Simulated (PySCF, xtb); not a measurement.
CH6AlOP, SMILES [CH3][Al]([OH])[PH2].

GFN2-xTB (xtb) at its own geometry gives an orbital gap of 3.45 eV and a dipole moment of 1.93 D.

Coordinates come from a r2SCAN-D4/def2-SVP optimisation. One conformer was computed; it need not be the lowest.

Task: What does PySCF with CAM-B3LYP/def2-TZVP give? (The exact figures need the calculation; the answer reports its results.)

Result: gap 8.83 eV (levels -8.30 and 0.54 eV), dipole 0.63 D.
